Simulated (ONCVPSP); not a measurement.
**Ce (Z = 58): ONCV pseudisation with PBEsol, fully relativistic reference atom.**

Ce, optimised norm-conserving Vanderbilt (ONCV), made with ONCVPSP 4.0.1 (PBEsol, fully relativistic). Core [Kr] 4d10, reference 4f1 5s2 5p6 5d1.5 6s1.5. Waves: 5s+6s: rc 0.70 bohr, ncon 4, nbas 7, qcut 21.4 1/bohr, 3 projectors, debl 2.1 Ha; 5p: rc 2.45 bohr, ncon 4, nbas 8, qcut 5.2 1/bohr, 2 projectors, debl 2.5 Ha; 5d: rc 3.90 bohr, ncon 4, nbas 9, qcut 4.8 1/bohr, 1 projector; 4f: rc 1.65 bohr, ncon 3, nbas 7, qcut 8.8 1/bohr, 3 projectors, debl 1.7 Ha. Local part: polynomial inside 0.65 bohr (lpopt 5, dvloc0 -1 Ha). Core correction: none.

Open shells are filled in proportion to 2j + 1.

All-electron outer shells of the reference configuration (PBEsol, scalar-relativistic, ld1.x):

```
shell  level (eV)  outermost node (bohr)  outermost maximum (bohr)
   4d     -109.54                   0.31                      0.66
   5s      -39.78                   0.75                      1.37
   5p      -22.45                   0.81                      1.55
   4f       -4.58                      –                      0.71
   6s       -3.49                   1.82                      3.77
   5d       -2.57                   0.92                      2.20
```

Is a potential produced?

No. ONCVPSP 4.0.1 stopped with "ERROR pspot: first pseudo wave function has node, program will stop": the optimised pseudo-wave of the first projector has a node, so the radial equation cannot be inverted for a potential. The 5s radius of 0.70 bohr lies inside the outermost node of the all-electron wave at 0.75 bohr. It happened in the s channel.

Timing: the ONCVPSP run behind this lasted 0.52 s of wall time on one thread (processor not recorded).
